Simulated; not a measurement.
Task: Coherent X-ray form factor from a spherical all-electron density. Method: scalar-relativistic Kohn-Sham, PBEsol, spin-polarised, spherical densities, finite nucleus; Fermi nuclear charge, rms radius of each element as measured or else 0.836 A^(1/3) + 0.57 fm; computed with a radial shooting solver on a logarithmic mesh with Libxc functionals.

sin(theta)/lambda (1/angstrom)  f0 (electrons)
0.05                                    90.635
0.1                                     87.158
0.15                                    82.713
0.2                                     78.071
0.25                                    73.578
0.3                                     69.382
0.4                                     62.053
0.5                                     55.973
0.6                                     50.787
0.8                                     42.332
1                                       35.879
1.25                                    29.672
1.5                                     24.729
2                                       17.901

The species is in the configuration that NIST lists as its ground one. Which atom or ion scatters so?

Result: The neptunium ion Np+, [Rn] 5f4 6d1 7s1. Extrapolating in s^2 from the first two rows gives f0(0) = 91.8, near the electron count 92; among species with that count, the fall with angle is slower the higher Z, and the table is that of Z = 93; from so few rows the species is fixed only to a neighbour or two.

Cost: the calculation behind this needed 0.36 s on one thread (processor not recorded).
